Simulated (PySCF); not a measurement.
Cards and structures have been mixed up. Pair them.

Structures:
1. `N#CC(C#C)=C`
2. `FC(F)OCF`
3. `CCC1=[C]CC=CC1` [radical]
4. `C1C2([C@@H](C(F)(F)F)OC2)CO1`

Card P (geometry PBE0-D3(BJ)/def2-SVP):
* Rotational constants A, B, C: 6.326, 2.879, 1.979 GHz
* Point group: Cs
* Dipole moment (PBE0-D3(BJ)/def2-SVP): 3.79 D

Card Q (geometry PBE0-D3(BJ)/def2-SVP):
* Rotational constants A, B, C: 7.229, 2.229, 1.993 GHz
* Point group: C1
* Dipole moment (PBE0-D3(BJ)/def2-SVP): 1.62 D

Card R (geometry PBE0-D3(BJ)/def2-SVP):
* Rotational constants A, B, C: 4.349, 1.424, 1.102 GHz
* Isotropic g value (unrestricted B3LYP/IGLO-III on C, pcH-1 on H, mean-field spin–orbit): 2.00233
* Largest isotropic hyperfine couplings (means over sets of like nuclei) (unrestricted B3LYP/IGLO-III on C, pcH-1 on H): 13C +332.1, 13C +44.7, 13C +44.0, 13C +30.7, 13C +23.1 MHz
* Dipole moment (PBE0-D3(BJ)/def2-SVP): 0.74 D

Card S (geometry PBE0-D3(BJ)/def2-SVP):
* Rotational constants A, B, C: 1.886, 0.910, 0.760 GHz
* Static isotropic polarisability (B3LYP/def2-SVPD): 75.6 au
* Strongest line among the 10 lowest singlet transitions (TDDFT B3LYP/def2-SVPD): S4 at 7.25 eV (171 nm, f = 0.031)
* 13C chemical shifts (computed TMS as zero) by class (GIAO PBE0/pcSseg-1): 129.4 (1 C), 85.0 (1 C), 82.5 (1 C), 81.9 (1 C), 76.6 (1 C), 42.0 (1 C) ppm
* Dipole moment (B3LYP/def2-SVPD): 1.85 D

All species are isolated and taken at one optimised geometry, non-relativistic unless stated. Electronic properties by PySCF. Hyperfine couplings of like nuclei are means over topologically equivalent atoms, whose single values can differ widely in one geometry. NMR classes are plain means over equivalent atoms (diastereotopic ones count apart unless rotation or inversion swaps them), as if these changed places fast.

Question: Which card belongs to which structure?

Answer: P = 1, Q = 2, R = 3, S = 4. What ties each card to its structure:
- 1 (card P), C5H3N, monoisotopic mass 77.0 u, 6 heavy atoms: point group Cs; an asymmetric top with C = 1.979 GHz; dipole 3.79 D.
- 2 (card Q), C2H3F3O, monoisotopic mass 100.0 u, 6 heavy atoms: an asymmetric top with C = 1.993 GHz, the highest such constant on the cards; dipole 1.62 D.
- 3 (card R), C8H11, monoisotopic mass 107.1 u, 8 heavy atoms: an asymmetric top with C = 1.102 GHz; dipole 0.74 D; an open shell with its largest isotropic coupling to 13C.
- 4 (card S), C6H7F3O2, monoisotopic mass 168.0 u, 11 heavy atoms: 6 C in 6 classes; the least shielded carbon (129.4 ppm) is a CF3 carbon; an asymmetric top with C = 0.760 GHz, the lowest such constant on the cards; polarisability 75.6 au for 86 electrons; dipole 1.85 D.

Cost: 7 timed runs behind this (inputs of 9 to 19 atoms) took 15 s to 3.3 min of wall time each (median 53 s), on 1 to 2 threads of Arm Neoverse V2 or Intel Xeon Platinum 8559C (where recorded). Among them: PBE0/pcSseg-1 NMR shielding (18 atoms), 29 s on 2 threads; PBE0-D3(BJ)/def2-SVP geometry optimisation (4 runs, 9 to 19 atoms), 15 s to 3.3 min each on 1 to 2 threads; TDDFT B3LYP/def2-SVPD (18 atoms), 53 s on 2 threads. Each time covers all that its run computed. Some hosts were shared with other jobs, which can slow a run.
